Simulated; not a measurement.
Kinetic energies: the exact non-interacting value of the Kohn-Sham orbitals and orbital-free approximations, in hartree. Species: Tc+ [Kr] 4d5 5s1; Pu83+ [Ne] 3s1; P [Ne] 3s2 3p3; Li+ [He]; H 1s1. All-electron calculation, non-relativistic Kohn-Sham, PBE, spin-polarised, spherical densities, point nucleus. Program: a radial shooting solver on a logarithmic mesh with Libxc functionals. Every spin shell is full or empty, so the densities are truly spherical. Functionals are evaluated on that one density, not self-consistently.

functional          Tc+    Pu83+        P      Li+         H
exact           4204.27  17274.0  340.654  7.21521  0.494812
Thomas-Fermi     3971.9    16214   315.55   6.4970   0.45033
von Weizsacker   1837.7   9271.1   210.94   7.2152   0.49481
TF + vW          5809.6    25485   526.49   13.712   0.94514
TF + vW/9        4176.1    17244   338.99   7.2987   0.50531
TF + vW/5        4339.4    18068   357.74   7.9400   0.54929
LC94             4207.7    17361   341.32   7.2710   0.50316
revAPBEK         4218.6    17423   343.03   7.3278   0.50696
Pearson          4164.2    17104   335.23   6.9463   0.48052
LKT              5060.7    21935   447.59   11.577   0.80001
PG1              4879.0    21057   427.44   11.032   0.76322
DePristo-Kress   4201.9    17353   340.91   7.2922   0.50462

Run times: 5 timed runs behind this needed 0.05 to 0.17 s of wall time each (median 0.08 s), on one thread (processor not recorded).
